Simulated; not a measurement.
Task: The table gives one normalised radial function P(r) = r R(r) of Ac5+ in [Hg] 6p4 (r in bohr). All-electron calculation, scalar-relativistic Kohn-Sham, LB94 model potential, spin-polarised, spherical densities, finite nucleus; open shells are filled with parallel spins first (spin-orbit coupling, left out, can overturn this in heavy ions); Fermi nuclear charge, rms radius 5.6697 fm. Program: a radial shooting solver on a logarithmic mesh with Libxc functionals.

r,P
0.0006508,0.0010
0.0007576,0.0013
0.000875,0.0016
0.00101,0.0020
0.001176,0.0026
0.001359,0.0033
0.001569,0.0041
0.001812,0.0052
0.002109,0.0066
0.002436,0.0083
0.002813,0.0104
0.003275,0.0132
0.003783,0.0165
0.004368,0.0206
0.005086,0.0259
0.005873,0.0321
0.006783,0.0396
0.007834,0.0486
0.00912,0.0598
0.01053,0.0722
0.01216,0.0861
0.01416,0.1024
0.01635,0.1187
0.01889,0.1350
0.02199,0.1506
0.02539,0.1620
0.02932,0.1675
0.03387,0.1642
0.03943,0.1479
0.04553,0.1175
0.05258,0.0712
0.06122,0.0063
0.0707,-0.0654
0.08165,-0.1378
0.09505,-0.2005
0.1098,-0.2306
0.1268,-0.2174
0.1464,-0.1529
0.1704,-0.0338
0.1968,0.1062
0.2273,0.2374
0.2647,0.3204
0.3056,0.3103
0.353,0.2005
0.4109,-0.0030
0.4746,-0.2267
0.5481,-0.4104
0.633,-0.4895
0.7369,-0.4181
0.851,-0.2073
0.9828,0.0973
1.144,0.4406
1.321,0.7074
1.526,0.8625
1.777,0.8846
2.052,0.7865
2.369,0.6134
2.736,0.4174
3.186,0.2365
3.679,0.1163
4.249,0.0474
4.946,0.0146
5.713,0.0037

Which n and l does it have? It may be an empty orbital.

Result: n = 6, l = 1: the number of nodes gives n - l - 1 = 4, the rise at small r (about r^(l+1), flatter next to the nucleus through relativity) gives l, and the extent must fit the shell. The curve is that of 6p up; the table hardly tells the two spins apart. 6p up: eigenvalue -71.829 eV, 4 radial nodes at r = 0.0620, 0.177, 0.410, 0.941 bohr, <r> = 1.82 bohr, 90 % of the charge inside 2.58 bohr.

Run time: the calculation behind this took 0.32 s of wall time on one thread (processor not recorded).
